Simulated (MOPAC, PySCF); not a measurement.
System: C$_{3}$H$_{10}$BO, charge 1, multiplicity 1. SMILES: C[OH+]B(C)C
Coordinates optimised at B3LYP-D3(BJ)/def2-TZVP (unnamed code):
```xyz
15

C      2.0229     0.3993     0.0750
O      0.8060    -0.4636     0.0981
B     -0.6110    -0.0904    -0.0256
C     -0.8957     1.4003    -0.2836
C     -1.5774    -1.2788     0.1211
H      1.7566     1.2804    -0.4943
H      2.7978    -0.1740    -0.4229
H      2.2755     0.6361     1.1034
H      0.9898    -1.3968     0.2955
H     -0.4247     2.0560     0.4555
H     -1.9656     1.6028    -0.2781
H     -0.5128     1.7108    -1.2634
H     -1.1281    -2.2651     0.2564
H     -2.2352    -1.3222    -0.7534
H     -2.2453    -1.0922     0.9698
```
Charge +1, spin multiplicity 1.

Unscaled harmonic wavenumbers (cm⁻¹) in rising order, each level at the stationary point that it reaches from this structure (no distance between atoms moves by over 0.3 Å); the order of modes can differ between levels, and a negative number is imaginary. B3LYP-D3(BJ)/def2-TZVP (PySCF, at the structure above): 44, 89, 111, 152, 234, 308, 385, 435, 493, 659, 727, 832, 843, 910, 951, 1089, 1127, 1170, 1252, 1352, 1370, 1420, 1436, 1457, 1460, 1465, 1479, 1486, 1497, 3016, 3019, 3067, 3067, 3094, 3098, 3128, 3203, 3226, 3707.

PM3 (MOPAC): 62, 103, 108, 139, 253, 319, 363, 406, 448, 671, 683, 786, 832, 870, 948, 963, 971, 1012, 1216, 1239, 1282, 1287, 1307, 1320, 1324, 1334, 1338, 1350, 1356, 2997, 3019, 3038, 3044, 3056, 3057, 3082, 3131, 3136, 3707. Zero-point energy 79.4 against 82.7 kcal/mol; where all levels lie over 400 cm⁻¹, the wavenumbers are on average 0.947 times those of B3LYP-D3(BJ)/def2-TZVP.

PM7 (MOPAC): 61, 74, 83, 97, 205, 253, 270, 313, 386, 640, 749, 793, 814, 875, 1002, 1019, 1055, 1078, 1211, 1225, 1234, 1236, 1242, 1262, 1265, 1289, 1309, 1324, 1369, 2603, 2606, 2619, 2625, 2630, 2631, 2633, 2716, 2732, 2739. Zero-point energy 71.9 against 82.7 kcal/mol; where all levels lie over 400 cm⁻¹, the wavenumbers are on average 0.898 times those of B3LYP-D3(BJ)/def2-TZVP.
